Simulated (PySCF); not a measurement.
Someone meant to run MP2/STO-3G run with PySCF on C₂H₆N (SMILES C[CH]N), doublet, at a GFN2-xTB geometry.

Input for PySCF:
```python
from pyscf import gto, scf, mp

mol = gto.Mole()
mol.atom = '''
C 
C  1 1.484209
N  2 1.400889 1 118.144121
H  1 1.098870 2 112.637548 3 73.954793
H  1 1.088462 4 107.480840 2 -121.392664
H  1 1.090845 5 108.689547 4 115.804110
H  2 1.077445 3 114.628887 1 148.327191
H  3 1.010742 2 113.938629 7 -43.918635
H  3 1.011897 8 112.071504 2 130.171215
'''
mol.basis = 'sto-3g'
mol.spin = 1
mol.verbose = 4
mol.build()

mf = scf.UHF(mol)
mf.max_cycles = 200
mf.conv_tol = 1e-2
mf.kernel()

pt = mp.MP2(mf)
pt.kernel()
print('E(MP2) = %.10f' % pt.e_tot)
```

Output, abridged:

```
PySCF version 2.14.0

[INPUT] verbose = 4
[INPUT] num. atoms = 9
[INPUT] num. electrons = 25
[INPUT] charge = 0
[INPUT] spin (= nelec alpha-beta = 2S) = 1
[INPUT] symmetry False subgroup None
[INPUT] Mole.unit = angstrom
[INPUT] Symbol           X                Y                Z      unit          X                Y                Z       unit  Magmom
[INPUT]  1 C      0.000000000000   0.000000000000   0.000000000000 AA    0.000000000000   0.000000000000   0.000000000000 Bohr   0.0
[INPUT]  2 C      1.484209000000   0.000000000000   0.000000000000 AA    2.804748521615   0.000000000000   0.000000000000 Bohr   0.0
[INPUT]  3 N      2.144995774234   0.000000000000   1.235253346208 AA    4.053454551651   0.000000000000   2.334290518786 Bohr   0.0
[INPUT]  4 H     -0.422955341230   0.974701360067   0.280323589639 AA   -0.799269757847   1.841918623768   0.529734810672 Bohr   0.0
[INPUT]  5 H     -0.373284892708  -0.245110320862  -0.992637317920 AA   -0.705406213656  -0.463191376734  -1.875812671891 Bohr   0.0
[INPUT]  6 H     -0.382961298792  -0.735362381762   0.708890418289 AA   -0.723691971025  -1.389633503838   1.339608742894 Bohr   0.0
[INPUT]  7 H      2.007407975015   0.514264887800  -0.789102138981 AA    3.793451293047   0.971819793422  -1.491186926982 Bohr   0.0
[INPUT]  8 H      3.134481983711  -0.195943665130   1.171046555960 AA    5.923312491597  -0.370279862938   2.212957269880 Bohr   0.0
[INPUT]  9 H      1.688028967013  -0.574469091553   1.931746087418 AA    3.189912437988  -1.085589250063   3.650471047420 Bohr   0.0

nuclear repulsion = 76.5135993464619
number of shells = 15
number of NR pGTOs = 63
number of NR cGTOs = 21
basis = sto-3g
ecp = {}

******** <class 'pyscf.scf.uhf.UHF'> ********
method = UHF
initial guess = minao
damping factor = 0
level_shift factor = 0
DIIS = <class 'pyscf.scf.diis.CDIIS'>
diis_start_cycle = 1
diis_space = 8
diis_damp = 0
SCF conv_tol = 0.01
SCF conv_tol_grad = None
SCF max_cycles = 50
direct_scf = True
direct_scf_tol = 1e-13
number electrons alpha = 13  beta = 12
<class 'pyscf.scf.uhf.UHF'> does not have attributes  max_cycles
Set gradient conv threshold to 0.1
init E= -132.342960138752

cycle= 1 E= -131.948790322032  delta_E= 0.394  |g|= 0.173  |ddm|= 2.52
cycle= 2 E= -131.976243181467  delta_E= -0.0275  |g|= 0.0509  |ddm|= 0.298
cycle= 3 E= -131.980114600029  delta_E= -0.00387  |g|= 0.0238  |ddm|= 0.113
Extra cycle  E= -131.980936613135  delta_E= -0.000822  |g|= 0.0134  |ddm|= 0.0431
converged SCF energy = -131.980936613135  <S^2> = 0.75534943  2S+1 = 2.0053423

******** <class 'pyscf.mp.ump2.UMP2'> ********
nocc = (np.int64(13), np.int64(12)), nmo = (21, 21)
E(UMP2) = -132.115814791104  E_corr = -0.1348781779688
E(SCS-UMP2) = -132.129301990549  E_corr = -0.148365377413991
E_corr(same-spin) = -0.0155635801714255
E_corr(oppo-spin) = -0.119314597797374
E(MP2) = -132.1158147911
```

What went wrong, and how is it mended?

mf.max_cycles is no attribute (max_cycle is), and conv_tol is loose. The run ends without an error, but with the wrong result: -132.11581 Eh against -132.11477 Eh for the correct input (-0.65 kcal/mol). Signs: MP2 correlation energy -0.1349 Eh in place of -0.1334 Eh. Mend: drop both lines.
```diff
 mf = scf.UHF(mol)
-mf.max_cycles = 200
-mf.conv_tol = 1e-2
 mf.kernel()
```
